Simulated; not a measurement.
Q: Fl I, configuration [Rn] 5f14 6d10 7s2 7p2 (a chosen configuration; the ground configuration is not known). Calculated with a radial shooting solver on a logarithmic mesh with Libxc functionals: Dirac Kohn-Sham, PBE, spin-unpolarised, spherical densities, finite nucleus; open shells are shared between the two j in proportion to 2j + 1; Fermi nuclear charge, rms radius 6.1 fm (estimated from 0.836 A^(1/3) + 0.57 fm). Some entries of the table are withheld. Estimate them.

| orbital | occ. | eigenvalue (eV) | <1/r> (bohr^-1) | <r^2> (bohr^2) |
|---|---|---|---|---|
| 1s1/2 | 2 | -200919.9 | 194.8 | 0.0001322 |
| 2s1/2 | 2 | -41184.15 | 52.58 | 0.001869 |
| 2p1/2 | 2 | -40232.96 | 53.62 | (1) |
| 2p3/2 | 4 | -28219.69 | 29.37 | (2) |
| 3s1/2 | 2 | -11080.42 | 18.30 | 0.01242 |
| 3p1/2 | 2 | -10592.26 | 18.45 | 0.01077 |
| 3p3/2 | 4 | -7679.141 | 12.00 | 0.01675 |
| 3d3/2 | 4 | -6892.593 | 11.90 | 0.01222 |
| 3d5/2 | 6 | -6406.755 | 10.98 | 0.01373 |
| 4s1/2 | 2 | (3) | 7.752 | 0.05586 |
| 4p1/2 | 2 | -2948.919 | 7.708 | 0.05390 |
| 4p3/2 | 4 | -2114.246 | 5.523 | 0.07780 |
| 4d3/2 | 4 | -1730.171 | 5.355 | 0.07358 |
| 4d5/2 | 6 | -1598.124 | 5.027 | 0.08029 |
| 4f5/2 | 6 | (4) | 4.816 | 0.06831 |
| 4f7/2 | 8 | (5) | 4.694 | 0.07124 |
| 5s1/2 | 2 | -843.1772 | 3.580 | 0.2148 |
| 5p1/2 | 2 | -732.2252 | 3.488 | 0.2215 |
| 5p3/2 | 4 | -490.3827 | 2.642 | 0.3156 |
| 5d3/2 | 4 | -327.6761 | 2.442 | 0.3532 |
| 5d5/2 | 6 | -293.8736 | 2.306 | 0.3857 |
| 6s1/2 | 2 | -160.4890 | 1.605 | 0.8748 |
| 6p1/2 | 2 | -119.3637 | 1.497 | 0.9882 |
| 5f5/2 | 6 | (6) | 1.949 | 0.5151 |
| 5f7/2 | 8 | (7) | 1.898 | 0.5399 |
| 6p3/2 | 4 | -66.8517 | 1.132 | 1.524 |
| 6d3/2 | 4 | -19.5111 | 0.8761 | 2.538 |
| 7s1/2 | 2 | -15.2370 | 0.5960 | 5.344 |
| 6d5/2 | 6 | -15.1971 | 0.8095 | 2.956 |
| 7p1/2 | 0.666667 | -6.6256 | 0.4767 | 8.415 |
| 7p3/2 | 1.33333 | -2.5222 | 0.3154 | 18.82 |

A: 
(1) 2p1/2 <r^2> (bohr^2): 0.001187
(2) 2p3/2 <r^2> (bohr^2): 0.002335
(3) 4s1/2 eigenvalue (eV): -3193.107
(4) 4f5/2 eigenvalue (eV): -1094.806
(5) 4f7/2 eigenvalue (eV): -1055.732
(6) 5f5/2 eigenvalue (eV): -100.9219
(7) 5f7/2 eigenvalue (eV): -93.5523

Time and hardware: the run behind this needed 0.24 s of wall time on one thread (processor not recorded).
